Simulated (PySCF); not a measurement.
## Levels of Mt⁸⁰⁺ from EOM-EA-GCCSD

Reference: closed-shell Mt⁸¹⁺, [Ar] 3d10; one electron is added. Calculated with PySCF 2.14, two-component X2C-1e with screened spin-orbit coupling, an even-tempered Gaussian basis (17 s from 12 bohr⁻², ratio 2.6; 15 p from 15 bohr⁻², ratio 2.6; 10 d from 15 bohr⁻², ratio 2.6; 5 f from 16 bohr⁻², ratio 2.8); frozen [Ar]; the 90 highest virtual spinors dropped; of the others 70 kept and the rest restored at second order. No Breit or QED terms. Binding energies in eV.

```csv
level,Koopmans,second order,EOM-CCSD
4s1/2,7548.6,7550.4,7550.3
4p1/2,7348.4,7350.3,7350.3
4p3/2,6489.9,6491.3,6491.3
```

Electric-dipole lines between these computed levels:

| lower | upper | ΔE (eV) | vacuum wavelength (nm) |
| --- | --- | --- | --- |
| 4s1/2 | 4p1/2 | 200.08 | 6.197 |
| 4s1/2 | 4p3/2 | 1059.1 | 1.171 |

For comparison, the ionisation energy of Mt⁸⁰⁺ is 7550 ± 150 eV (theoretical estimate listed by NIST; NIST Atomic Spectra Database, ionization energies).

Cost: the PySCF run behind this took 16 s of wall time on one thread of Arm Neoverse V1. The host was shared with other jobs, which can slow a run. Work shared with other runs, such as the integrals, isn't counted.
